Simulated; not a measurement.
Problem. Charge is removed step by step from the 2s level of neutral neon, starting from [Ne]. Level of theory: scalar-relativistic Kohn-Sham, r2SCAN, spin-unpolarised, spherical densities, finite nucleus; meta-GGA in the generalised Kohn-Sham scheme; Fermi nuclear charge, rms radius 3.0055 fm (a radial shooting solver on a logarithmic mesh with Libxc functionals). At the starting occupation the eigenvalue is -38.388 eV. Estimate the energy to remove one whole electron from this level, the eigenvalue at the end, and how far E(n) bends from a straight line.

Solution. Delta-SCF 47.943 eV; final eigenvalue -57.969 eV; the deviation from the straight line is -2.451 eV at 0.5 electron removed, the largest on the grid computed. Slater's transition state (half an electron removed) gives 47.831 eV. Integrating minus the eigenvalue over the occupation (Janak's theorem) gives 47.946 eV. In this scalar-relativistic scheme the density is built from large components alone, so the theorem holds only approximately. The mean slope of the eigenvalue, de/dn, is 19.6 eV per electron.

Timing: 9 timed runs behind this needed 0.04 to 0.05 s of wall time each (median 0.04 s), on one thread (processor not recorded).
